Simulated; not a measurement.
Task: Predict a relaxed structure of InMe2Ph (C₈H₁₁In), charge 0, singlet, at PBE-D4/def2-SVP.

Result: 
```xyz
20

In   -1.003    0.475   -1.207
C    -1.155    2.612   -1.650
H    -0.603    3.219   -0.907
H    -2.217    2.929   -1.658
H    -0.734    2.812   -2.656
C    -2.121   -1.062   -2.291
H    -1.802   -2.079   -1.994
H    -1.978   -0.942   -3.384
H    -3.204   -0.953   -2.077
C     0.331   -0.157    0.398
C     0.508   -1.525    0.703
C     1.368   -1.936    1.736
C     2.068   -0.978    2.487
C     1.906    0.387    2.202
C     1.047    0.790    1.166
H    -0.033   -2.294    0.126
H     1.492   -3.008    1.957
H     2.741   -1.297    3.298
H     2.454    1.141    2.790
H     0.935    1.868    0.959
```
Point group C2 (tolerance 0.1 Å). This is one stationary point.

In the def2 sets In takes a core potential; there is no spin–orbit coupling.

The PBE-D4/def2-SVP relaxation behind this (20 atoms in its input) took 44 s of wall time on 4 threads of Arm Neoverse V2. The host was shared with other jobs. The program was a development build.
